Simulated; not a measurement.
The actinium ion Ac3+, [Rn]. All-electron calculation, non-relativistic Kohn-Sham, exchange-only B88, spin-polarised, spherical densities, point nucleus. Program: a radial shooting solver on a logarithmic mesh with Libxc functionals. Every spin shell is full or empty, so the densities are truly spherical. Functionals are evaluated on that one density, not self-consistently. Rank these orbital-free kinetic functionals by their error against the exact value of the orbitals, and give that value: Thomas-Fermi, TF + vW, TF + vW/9, TF + vW/5, LC94, APBEK, revAPBEK, Perdew 92, Thakkar, Pearson, LKT, DePristo-Kress, Ernzerhof.

Answer. Exact: 23721.1 hartree. From best to worst, with 100 (|E| - |E exact|)/|E exact| (equal figures are ties): LC94 +0.04, APBEK +0.06, DePristo-Kress -0.19, revAPBEK +0.19, Ernzerhof -0.45, Perdew 92 -0.64, TF + vW/9 -0.65, Pearson -0.79, Thakkar -0.79, TF + vW/5 +2.39, Thomas-Fermi -4.45, LKT +15.30, TF + vW +29.71.

Time and hardware: the run behind this took 0.45 s on one thread (processor not recorded).
